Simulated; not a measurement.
Computed with an electronic-structure code on PBE0-D4/def2-TZVP structures; ΔE is electronic, products minus reactants. CBS: MP2 limit from def2 TZ/QZ plus the TZ coupled-cluster correction, frozen cores. This one scheme is used for every species. DFT in def2-TZVPP. def2 core potentials past Kr. For Sb outer-core shells are correlated without core-valence functions, which leaves a few kJ/mol of doubt a bond. Each species was taken in one conformer, which may not be the lowest.

Reaction (ligand exchange at the Sb–C bond): `C[CH2][SbH][SiH3]` + NH₃ → `[NH2][SbH][SiH3]` + `CC`

CCSD(T)/CBS gives +0.05 eV.

Q: Another level gave -0.01 eV. Which?
A. CCSD(T)/def2-TZVPP
B. revPBE/def2-TZVPP
C. ωB97M-V/def2-TZVPP
D. BLYP/def2-TZVPP

A: C. ωB97M-V -0.01, revPBE -0.08, CCSD(T)/def2-TZVPP 0.04, BLYP -0.15 eV.

Q: What do rigid-rotor, harmonic-oscillator terms from PBE0-D4/def2-TZVP frequencies (298.15 K, 1 bar) make of the CCSD(T)/CBS value? (Estimate.)

A: the program gave: ΔZPE = +0.02 eV, ΔH = +0.04 eV, ΔS = -3 J/(mol·K), ΔG = +0.05 eV. Modes under 50 cm⁻¹ make the entropy rough.

Largest T1 diagnostic among the species: 0.014.

From BLYP to BHLYP (50 % exact exchange), in def2-TZVPP and without D4, ΔE moves by +0.05 eV. In def2-TZVPP, CCSD(T) changes the Hartree–Fock value by +0.16 eV (the triples alone add +0.02 eV) and MP2 changes it by +0.21 eV. Leaving LDA and LC-ωPBE aside and taking each functional with its dispersion term where it has one, the values, not all of them listed here, spread over 0.13 eV, from B97M-V to PBE-QIDH. LDA lies +0.07 eV from PBE without D4.

CCSD(T)/CBS has its own doubt, a few kJ/mol and more with outer-core shells, so smaller differences from it don't rank the levels.

Wall times of runs on species here (4 to 13 atoms): PBE0-D4/def2-TZVPP single point (4 runs), 0.46 to 6 s each; B97M-V/def2-TZVPP single point (4 runs), 1.2 to 15 s each; PBE0-D4/def2-TZVP relaxation (4 runs), 2.4 to 63 s each; PBE0-D4/def2-TZVP vibrational analysis (4 runs), 7.5 s to 4.4 min each. They ran on 2 to 4 threads of various AMD EPYC, Arm Neoverse and Intel Xeon processors (where recorded). Some hosts were shared with other jobs. The program was a development build.
